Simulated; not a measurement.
Sn XXXVI, 15 electrons, occupied as [He] 2s2 2p5 3s2 3p4 (not the ground configuration).

Method: scalar-relativistic Kohn-Sham, exchange-only B88, spin-polarised, spherical densities, finite nucleus; open shells are filled with parallel spins first (spin-orbit coupling, left out, can overturn this in heavy ions); Fermi nuclear charge, rms radius 4.6519 fm; computed with a radial shooting solver on a logarithmic mesh with Libxc functionals.

Energy parts (eV):
| part | energy |
|---|---|
| total | -137363.927 |
| kinetic | 144570.946 |
| electron-nucleus | -298340.038 |
| Hartree | 19008.257 |
| exchange | -2603.092 |

Orbitals (lengths in bohr, moments of r in powers of bohr):
orbital  occ.  eigenvalue (eV)     <r^2>
1s up       1        -31178.81  0.001141
1s down     1        -31165.18  0.001141
2s up       1        -6391.240   0.01783
2s down     1        -6373.701   0.01785
2p up       3        -5977.356   0.01393
2p down     2        -5955.667   0.01396
3s up       1        -2454.583    0.1028
3s down     1        -2438.898    0.1033
3p up       3        -2321.981   0.09765
3p down     1        -2305.664   0.09818
3d up       0        -2160.235   0.07580
3d down     0        -2144.941   0.07609
4s up       0        -1274.645    0.3616
4s down     0        -1269.231    0.3640
4p up       0        -1220.151    0.3615
4p down     0        -1214.613    0.3642
4f up       0        -1106.875    0.2540
4f down     0        -1098.728    0.2578

The highest occupied level is 3p down at -2305.7 eV. The spin density at the nucleus is -12.93 e/bohr^3 (1s -54.27, 2s 25.80, 3s 15.53). The density falls to 0.001 e/bohr^3 at r = 0.84 bohr. Summed over all electrons, <r^2> = 0.7049 bohr^2, which gives a Langevin (diamagnetic) susceptibility term of -0.558 x 10^-6 cm^3/mol. The electron density at the nucleus is 1.98e+05 e/bohr^3 (large components only). Spin moment in Bohr magnetons: 3.

Cost: the calculation behind this took 0.13 s (wall time) on one thread of Intel Xeon Platinum 8375C. The host was shared, so the time is rough.
